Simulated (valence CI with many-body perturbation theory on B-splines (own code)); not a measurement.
# Energy levels of Sg III

Calculated by valence CI with perturbative core correlation (CI+MBPT): four valence electrons over a frozen Dirac-Fock core [Rn] 5f14, a basis of 7 s, 7 p, 8 d, 6 f, 4 g, 1 h functions for each j, with the one-electron correlation potential Σ1 (screened to all orders), the two-electron term Σ2, the three-electron term Σ3, Breit, model QED; selected single and double excitations, second order for the rest, scaled by the run's own slope (own B-spline code, finite nucleus).

No measured spectrum was set against this ion. As an estimate, terms of the open shell hold to 2 to 4 % of their energy, and close levels can change places; different configurations can be misplaced against each other by 1,000 to 8,000 cm⁻¹. Among the levels kept, up to 410 cm⁻¹ of a level comes from second order outside the variational space, and about a tenth of that is noise between levels of different J, which matters for small intervals.

Levels 91 to 135 of 204, with energies above the lowest level, (6d3/2^3 7s) J=1. "Leading %" is the weight of the configuration and term that name the level; weights of strongly mixed levels are sums over their largest components and can fall short. In the jj column 3d3/2^4 stands for four electrons in 3d with j = 3/2. Lifetimes count E1, E2, E3, M1 and M2 decay at the calculated energies, and are blank where another channel may lead or the interval is too uncertain; long ones can be off by a factor of two.

```tsv
No.	Configuration	Term	J	E (eV)	Leading %	Second component	Lifetime	Leading jj
91	6d4	3F	2	7.699	25	23 % 6d3 7s 1D	99.7 μs	6d5/2^3 7s (43 %)
92	6d2 7s 7p	5D°	3	7.826	13	11 % 6d2 7s 7p 5F°	2.75 ns	6d3/2 6d5/2 7s 7p1/2 (49 %)
93	6d3 7p	5G°	4	7.833	22	17 % 6d3 7p 3H°	3.91 ns	6d3/2^2 6d5/2 7p1/2 (55 %)
94	6d2 7s 7p	5D°	2	7.904	26	7 % 6d 7s2 7p 3F°	3.47 ns	6d3/2 6d5/2 7s 7p1/2 (41 %)
95	6d4	3F	4	7.913	42	35 % 6d4 1G	3.45 ms	6d5/2^4 (66 %)
96	6d 7s2 7p	3D°	1	8.111	21	12 % 6d3 7p 5F°	1.31 ns	6d3/2 7s^2 7p1/2 (32 %)
97	6d2 7s 7p	5D°	4	8.167	34	18 % 6d2 7s 7p 5F°	3.29 ns	6d5/2^2 7s 7p1/2 (38 %)
98	6d2 7s 7p	5D°	2	8.176	18	11 % 6d3 7p 5F°	2.36 ns	6d3/2 6d5/2 7s 7p1/2 (63 %)
99	6d4	3P	1	8.215	79	12 % 6d3 7s 3P	26.5 μs	6d3/2 6d5/2^3 (75 %)
100	6d4	1F	3	8.264	44	25 % 6d3 7s 1F	37.5 μs	6d3/2 6d5/2^3 (65 %)
101	6d4	3P	0	8.275	67	20 % 6d4 1S	25.1 μs	6d3/2^2 6d5/2^2 (55 %)
102	6d4	1G	4	8.302	58	25 % 6d4 3F	148 μs	6d3/2 6d5/2^3 (70 %)
103	6d2 7s 7p	5G°	3	8.356	15	12 % 6d2 7s 7p 3G°	2.22 ns	6d3/2 6d5/2 7s 7p1/2 (40 %)
104	6d2 7s 7p	3G°	3	8.402	17	16 % 6d2 7s 7p 5D°	3.46 ns	6d3/2 6d5/2 7s 7p1/2 (59 %)
105	6d2 7s 7p	3H°	4	8.421	21	18 % 6d2 7s 7p 3G°	3.25 ns	6d3/2 6d5/2 7s 7p1/2 (50 %)
106	6d2 7s 7p	5G°	5	8.549	29	17 % 6d2 7s 7p 5F°	3.03 ns	6d3/2^2 6d5/2 7p1/2 (35 %)
107	6d2 7s 7p	3G°	3	8.563	20	13 % 6d 7s2 7p 3F°	3.83 ns	6d3/2 6d5/2 7s 7p1/2 (30 %)
108	6d2 7s 7p	5F°	2	8.715	28	8 % 6d 7s2 7p 3D°	1.29 ns	6d3/2 6d5/2 7s 7p1/2 (25 %)
109	6d2 7s 7p	5F°	1	8.775	23	18 % 6d2 7s 7p 5D°	1.25 ns	6d3/2^2 7s 7p3/2 (59 %)
110	6d2 7s 7p	5D°	0	8.783	33	19 % 6d2 7s 7p 3P°	1.26 ns	6d3/2^2 7s 7p3/2 (55 %)
111	6d4	1D	2	8.905	49	29 % 6d3 7s 1D	23.6 μs	6d3/2 6d5/2^3 (35 %)
112	6d3 7p	5D°	1	8.925	19	15 % 6d2 7s 7p 5P°	1.63 ns	6d3/2 6d5/2 7s 7p1/2 (30 %)
113	6d2 7s 7p	5S°	2	8.939	16	14 % 6d2 7s 7p 5D°	2.45 ns	6d3/2^2 7s 7p3/2 (44 %)
114	6d3 7p	5D°	0	8.942	57	11 % 6d2 7s 7p 1S°	1.43 ns	6d3/2 6d5/2^2 7p1/2 (35 %)
115	6d3 7p	3H°	4	9.048	18	13 % 6d2 7s 7p 3H°	2.06 ns	6d3/2 6d5/2^2 7p1/2 (33 %)
116	6d3 7p	5F°	3	9.095	15	11 % 6d3 7p 5D°	1.59 ns	6d3/2 6d5/2^2 7p1/2 (55 %)
117	6d2 7s 7p	5S°	2	9.141	12	9 % 6d2 7s 7p 5D°	1.50 ns	6d3/2 6d5/2 7s 7p1/2 (23 %)
118	6d2 7s 7p	5F°	3	9.208	19	11 % 6d2 7s 7p 5D°	978 ps	6d3/2^2 7s 7p3/2 (44 %)
119	6d3 7p	5D°	1	9.269	22	14 % 6d2 7s 7p 3D°	1.23 ns	6d3/2^2 6d5/2 7p1/2 (28 %)
120	6d3 7p	5G°	4	9.342	25	9 % 6d2 7s 7p 1G°	1.68 ns	6d3/2 6d5/2^2 7p1/2 (49 %)
121	6d2 7s 7p	3F°	2	9.390	18	10 % 6d2 7s 7p 5S°	2.19 ns	6d5/2^2 7s 7p1/2 (30 %)
122	6d3 7p	5P°	1	9.461	30	10 % 6d3 7p 3P°	1.30 ns	6d3/2 6d5/2 7s 7p1/2 (28 %)
123	6d2 7s 7p	3F°	4	9.503	21	18 % 6d2 7s 7p 3G°	2.64 ns	6d5/2^2 7s 7p1/2 (34 %)
124	6d3 7p	3F°	2	9.543	14	11 % 6d2 7s 7p 3F°	620 ps	6d3/2^3 7p3/2 (31 %)
125	6d2 7s 7p	5D°	1	9.561	25	16 % 6d3 7p 5D°	489 ps	6d3/2^3 7p3/2 (52 %)
126	6d2 7s 7p	5D°	0	9.568	39	29 % 6d3 7p 5D°	484 ps	6d3/2^3 7p3/2 (34 %)
127	6d3 7p	3I°	5	9.620	26	25 % 6d3 7p 5G°	2.00 ns	6d3/2 6d5/2^2 7p1/2 (77 %)
128	6d2 7s 7p	5D°	4	9.641	16	13 % 6d2 7s 7p 5F°	813 ps	6d3/2^2 7s 7p3/2 (43 %)
129	6d2 7s 7p	5D°	3	9.694	10	8 % 6d3 7p 5D°	1.05 ns	6d3/2^3 7p3/2 (24 %)
130	6d3 7p	5P°	2	9.704	30	17 % 6d3 7p 5S°	1.30 ns	6d3/2 6d5/2^2 7p1/2 (36 %)
131	6d3 7p	3D°	3	9.706	10	9 % 6d2 7s 7p 3F°	1.30 ns	6d3/2^2 6d5/2 7p1/2 (27 %)
132	6d4	1D	2	9.860	58	17 % 6d3 7s 1D	7.90 μs	6d5/2^4 (31 %)
133	6d2 7s 7p	5D°	3	9.866	15	10 % 6d3 7p 3D°	932 ps	6d3/2^2 6d5/2 7p1/2 (26 %)
134	6d2 7s 7p	5G°	5	9.871	25	24 % 6d2 7s 7p 3G°	2.58 ns	6d5/2^2 7s 7p1/2 (27 %)
135	6d 7s2 7p	3D°	2	9.888	19	10 % 6d3 7p 5D°	1.81 ns	6d3/2 6d5/2^2 7p1/2 (29 %)
```

Where two levels of one J and parity lie close, their mixing, g and order are uncertain.

Time and hardware: the run behind this took 5.1 min (wall time) on one thread of Intel Xeon at 2.3 GHz. The host was shared with other jobs.
